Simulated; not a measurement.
Program: an electronic-structure code.

Input file:

```yaml
crystal:
  periodic: [false, false, false]
  atoms:
    - { symbol: Ge, position_ang: [0.961854, 0.040759, -0.098618] }
    - { symbol: Cl, position_ang: [1.71016, -0.018818, 1.880891] }
    - { symbol: F, position_ang: [2.281037, -0.079973, -1.1654] }
    - { symbol: H, position_ang: [0.14328, 1.266694, -0.409043] }
    - { symbol: F, position_ang: [0.049643, -1.36967, -0.364447] }
    - { symbol: Si, position_ang: [-3.570557, 0.006606, 1.387478] }
    - { symbol: H, position_ang: [-3.635337, -0.880753, 0.20501] }
    - { symbol: H, position_ang: [-4.477189, -0.492706, 2.445347] }
    - { symbol: H, position_ang: [-3.97028, 1.379465, 0.99671] }
    - { symbol: H, position_ang: [-2.18051, 0.042297, 1.903772] }
basis:
  gaussian: { orbitals: def2-SVP }
hamiltonian:
  xc: hf
neb:
  order_check: false
  images: 5
  f_tol: 0.03
  max_iterations: 3
  final_atoms:
    - { symbol: Ge, position: [-0.66501782, -0.14945302, -0.41921289] }
    - { symbol: Cl, position: [-0.03016607, 1.14339046, 3.20018703] }
    - { symbol: F, position: [0.5626684, -0.70274249, 0.67811147] }
    - { symbol: H, position: [-0.07992365, 1.07786763, -1.10534255] }
    - { symbol: F, position: [-0.69733793, -1.4027579, -1.59973804] }
    - { symbol: Si, position: [-2.79224614, -0.08170704, 0.70742788] }
    - { symbol: H, position: [-3.82399498, -0.39842234, -0.30365478] }
    - { symbol: H, position: [-2.78013803, -1.09662379, 1.77888229] }
    - { symbol: H, position: [-3.00685395, 1.27549915, 1.24683153] }
    - { symbol: H, position: [0.62511117, 0.22885033, 2.59820805] }
  initial_path: idpp
```

Launched with:

```bash
$ dft run input.yaml --threads 2 --pin off --max-ram 3072MiB --backend cpu --events-out ev --progress --plain --runs-dir out
```

Task: What happens when this is run?

Result: The input was rejected before any iteration.

```
Error: 10 input errors — fix all and re-run
  1. invalid value for `neb.final_atoms`: atom 0 takes position alone, and under basis.gaussian position_ang alone
  2. invalid value for `neb.final_atoms`: atom 1 takes position alone, and under basis.gaussian position_ang alone
  3. invalid value for `neb.final_atoms`: atom 2 takes position alone, and under basis.gaussian position_ang alone
  4. invalid value for `neb.final_atoms`: atom 3 takes position alone, and under basis.gaussian position_ang alone
  5. invalid value for `neb.final_atoms`: atom 4 takes position alone, and under basis.gaussian position_ang alone
  6. invalid value for `neb.final_atoms`: atom 5 takes position alone, and under basis.gaussian position_ang alone
  7. invalid value for `neb.final_atoms`: atom 6 takes position alone, and under basis.gaussian position_ang alone
  8. invalid value for `neb.final_atoms`: atom 7 takes position alone, and under basis.gaussian position_ang alone
  9. invalid value for `neb.final_atoms`: atom 8 takes position alone, and under basis.gaussian position_ang alone
 10. invalid value for `neb.final_atoms`: atom 9 takes position alone, and under basis.gaussian position_ang alone
```

The run behind this (10 atoms in its input) lasted 0.02 s of wall time on 2 threads of Arm Neoverse V2. The host was shared, and the program was a development build.
